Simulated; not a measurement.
Pu19+, 75 electrons, occupied as [Xe] 4f14 5d7. All-electron calculation, scalar-relativistic Kohn-Sham, SCAN, spin-polarised, spherical densities, finite nucleus; open shells are filled with parallel spins first (spin-orbit coupling, left out, can overturn this in heavy ions); meta-GGA in the generalised Kohn-Sham scheme; Fermi nuclear charge, rms radius 5.8948 fm. Program: a radial shooting solver on a logarithmic mesh with Libxc functionals.

Normalised radial functions P(r) = r R(r), r in bohr:

```
   r/bohr * 5p down, o 5d down (the largest magnitude, 1.42, reaches the edge; | marks zero, & curves that meet)
 0.000534                             &
0.0007966                             &
 0.001188                             &
 0.001773                             &
 0.002645                             o*
 0.003946                             o*
 0.005934                             o *
 0.008852                             o  *
  0.01321                             |o   *
   0.0197                             |o     *
  0.02939                             |  o    *
  0.04384                             |    *o
  0.06541                          *  |         o
  0.09758                  *          |         o
   0.1456                       *     |o
   0.2172                 o           |            *
   0.3266                  o          |          *
   0.4872            *                |          o
   0.7268  *                          |                         o
    1.084                  *          |              o
    1.617                            *|  o
    2.413                             &
```

5p down: eigenvalue -592.97 eV, 3 radial nodes at r = 0.0580, 0.165, 0.390 bohr, <r> = 0.691 bohr, 90 % of the charge inside 0.973 bohr. 5d down: eigenvalue -463.98 eV, 2 radial nodes at r = 0.151, 0.408 bohr, <r> = 0.769 bohr, 90 % of the charge inside 1.09 bohr.

Cost: the calculation behind this took 0.27 s of wall time on one thread (processor not recorded).
